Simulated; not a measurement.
`[F][AlH][CH2]S` + H₂ → `[F][AlH2]` + CH₃SH at 700 K and 1 bar (hydrogenolysis of the Al–C bond).

Computed with an electronic-structure code on PBE0-D4/def2-TZVP structures; ΔE is electronic, products minus reactants. CCSD(T)/CBS adds triple-zeta CCSD(T) − MP2 to the extrapolated MP2 energy (def2 sets, frozen cores). This one scheme is used for every species. Each species was taken in one conformer, which may not be the lowest.

```json
{"species": "`[F][AlH][CH2]S`", "CCSD(T)/CBS energy (Eh)": "-780.11178", "H − E (kJ/mol)": "185.2", "S (J/(mol·K))": "435.8"}
{"species": "H₂", "CCSD(T)/CBS energy (Eh)": "-1.17544", "H − E (kJ/mol)": "46.8", "S (J/(mol·K))": "155.3"}
{"species": "`[F][AlH2]`", "CCSD(T)/CBS energy (Eh)": "-343.06661", "H − E (kJ/mol)": "74.9", "S (J/(mol·K))": "289.9"}
{"species": "CH₃SH", "CCSD(T)/CBS energy (Eh)": "-438.22835", "H − E (kJ/mol)": "160.2", "S (J/(mol·K))": "309.0"}
```

H − E and S are ideal-gas, rigid-rotor, harmonic terms from PBE0-D4/def2-TZVP, for one conformer and one mirror image of each species. For small species the MP2-based limit differs from directly extrapolated CCSD(T) by up to some mEh (0.8 for H₂); such offsets cancel only in part. 1 Eh = 2625.50 kJ/mol, R = 8.31446 J/(mol·K).

By hand: ΔE, ΔH, ΔS and ΔG.

ΔE = (-343.06661) + (-438.22835) − (-780.11178) − (-1.17544) = -0.00774 Eh = -20.3 kJ/mol. Δ(H − E) = 74.9 + 160.2 − 185.2 − 46.8 = 3.1, so ΔH = -17.2 kJ/mol. ΔS = 289.9 + 309.0 − 435.8 − 155.3 = 7.8 J/(mol·K). ΔG = -17.2 − 700 × (7.8)/1000 = -22.7 kJ/mol.

By hand: the equilibrium constant, and the temperature at which ΔG would vanish if ΔH and ΔS stayed fixed.

log₁₀ K = −ΔG/(RT ln 10) = 1.7. ΔH and −TΔS have one sign here, so there is no such temperature.

The number of gas molecules stays the same, so ΔS is small and ΔH decides. A doubt of 5 kJ/mol in ΔE shifts log₁₀ K by 0.4 here. Other conformers and mirror images would add mixing entropy, several J/(mol·K) or more a flexible species. Modes under 60 cm⁻¹, often nearly free rotors, make the harmonic entropy too high. These are equilibria of isolated gas molecules and say nothing of rates. Largest T1 diagnostic: 0.012 (customary marks: 0.02 for closed shells, 0.045 for open ones).

ΔS is within the doubt of such terms, so its sign, and with it that verdict, could turn.

Wall-clock times of runs on species here (2 to 8 atoms): PBE0-D4/def2-TZVP relaxation (4 runs), 0.15 to 22 s each; PBE0-D4/def2-TZVP vibrational analysis (4 runs), 0.15 s to 2 min each. They ran on 2 to 4 threads of various Arm Neoverse and Intel Xeon processors (where recorded). Some hosts were shared, so the times are rough. The program was a development build.
